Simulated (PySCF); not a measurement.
Geometry:
| atom | x (Å) | y (Å) | z (Å) |
| --- | --- | --- | --- |
| Cu1 | 0.021 | -0.038 | -2.515 |
| C2 | 0.020 | -0.021 | -0.617 |
| N3 | -0.807 | 0.653 | 0.214 |
| C4 | -0.522 | 0.435 | 1.543 |
| C5 | 0.535 | -0.420 | 1.561 |
| N6 | 0.836 | -0.673 | 0.241 |
| H7 | -1.545 | 1.253 | -0.131 |
| H8 | -1.081 | 0.890 | 2.355 |
| H9 | 1.083 | -0.857 | 2.391 |
| H10 | 1.580 | -1.279 | -0.079 |
| I11 | -0.021 | -0.028 | -4.932 |

Geometry: PBE0-D3(BJ)/def2-SVP; GIAO shifts from PySCF, gas phase, scalar relativity only through the core potential, averaged over equivalent atoms.

At B3LYP/pcSseg-1 (pcSseg-2 on Cu, def2-TZVP on I) (228 basis functions, 45 s wall time on 1 thread of an Arm Neoverse V1, shared host):
| atoms | δ (ppm) |
| --- | --- |
| C2 | 179.6 |
| C4/C5 | 120.8 |
| N3/N6 | 205.2 |
| H7/H10 | 8.52 |
| H8/H9 | 6.89 |

δ = σ(ref) − σ, references computed at the same level: TMS for ¹³C (179.24 ppm), ¹H (31.38 ppm); ¹⁵N (263.54 ppm) against NH3.

Q: What do these become at PBE/pcSseg-1 (pcSseg-2 on Cu, def2-TZVP on I)?

A: 
```csv
atoms,"δ at PBE/pcSseg-1 (pcSseg-2 on Cu, def2-TZVP on I)",change
C2,165.8,-13.8
C4/C5,117.0,-3.8
N3/N6,201.9,-3.3
H7/H10,8.35,-0.17
H8/H9,6.77,-0.12
```

Referencing at the same level of theory: ¹³C (σref 180.03), ¹H (σref 31.20) vs TMS; NH3 for ¹⁵N (σref 265.06).

The largest change is at C2 (carbon bonded to Cu, 2 N). Cost: 228 basis functions, 71 s wall time on 1 thread of an Arm Neoverse V1, shared host.

I is described by an effective core potential, so it has no shielding of its own here; spin–orbit effects on the atoms bonded to it, which can be large, are absent, and the values of these neighbours are rough. Experimental scales use liquid or dissolved standards, which lie at an offset from isolated NH3 (liquid NH3: subtract about 20 ppm). Unscaled 15N shifts of sp2 nitrogen come out 20 to 40 ppm too high even then.
